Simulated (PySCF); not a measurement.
**Where the electron goes**

C8H8.
Structure used (GFN2-xTB), in Å, numbered top down from 1:
```
atom  x, y, z in Å
C1     3.532   -0.374   -0.513
C2     2.359   -0.637   -0.514
C3     0.996   -0.977   -0.521
C4     0.003   -0.085   -0.361
C5     0.277    1.288   -0.166
C6     0.466    2.463   -0.006
C7    -1.447   -0.478   -0.355
C8    -2.046   -0.320    1.043
H9     4.554   -0.136   -0.512
H10    0.769   -2.025   -0.671
H11    0.652    3.486    0.133
H12   -1.996    0.160   -1.053
H13   -1.547   -1.515   -0.684
H14   -3.100   -0.589    1.036
H15   -1.951    0.710    1.380
H16   -1.529   -0.963    1.753
```

Computed, not measured: PySCF, TDDFT B3LYP/def2-SVPD, vertical, gas phase, core orbitals frozen in the response.

Kohn–Sham orbitals with the atoms that hold most of them (Löwdin shares over 4%, at most four atoms; ? is withheld):

```json
{"orbital": "LUMO+2", "ε (eV)": "0.59", "atoms": "C6 22%, C5 16%, C8 8%, C7 8%"}
{"orbital": "LUMO+1", "ε (eV)": "0.41", "atoms": "C3 12%, H10 12%, C1 11%, C2 11%"}
{"orbital": "LUMO", "ε (eV)": "-1.66", "atoms": "?"}
{"orbital": "HOMO", "ε (eV)": "-6.46", "atoms": "C1 19%, C3 17%, C4 16%, C6 14%"}
{"orbital": "HOMO-1", "ε (eV)": "-7.72", "atoms": "?"}
{"orbital": "HOMO-2", "ε (eV)": "-7.94", "atoms": "C6 32%, C5 29%, C1 9%, C2 9%"}
{"orbital": "HOMO-3", "ε (eV)": "-8.38", "atoms": "C5 26%, C6 23%, C2 18%, C1 15%"}
```

Task: Which atoms hold the LUMO, and with what shares?

Result: C4 (bonded to 3 C) 20%; C3 (bonded to 2 C and H) 20%; C6 (bonded to C and H) 14%; C1 (bonded to C and H) 13%.

Task: Give the leading atoms of the HOMO-1.

Result: C1 (bonded to C and H) 34%; C2 (bonded to 2 C) 33%; C5 (bonded to 2 C) 11%; C6 (bonded to C and H) 11%.

Task: How does S1 compare with the orbital gap of 4.80 eV?

Result: S1 is at 4.68 eV (f = 0.366), 0.12 eV below the gap, made of HOMO→LUMO (94%). 

Task: Give energy, strength and leading configuration of S1, S2 and S3, and follow the Löwdin shares of the leading atoms from the occupied to the empty orbital.

Result: 
- S1 (4.68 eV, f 0.366), HOMO→LUMO (94%): C1 19% → 13%, C3 17% → 20%, C4 16% → 20%
- S2 (4.81 eV, f 0.0003), HOMO-1→LUMO (98%): C1 34% → 13%, C2 33% → at most 13%, C4 at most 11% → 20%, C3 at most 11% → 20%
- S3 (4.99 eV, f 0.0001), HOMO-2→LUMO (98%): C6 32% → 14%, C5 29% → at most 13%, C4 at most 9% → 20%, C3 at most 9% → 20%

Löwdin shares depend on the basis, the more so with diffuse functions.

One conformer stands for the species.

Time and hardware: the TDDFT B3LYP/def2-SVPD run behind this (16 atoms in its input) took 41 s of wall time on one thread (processor not recorded).
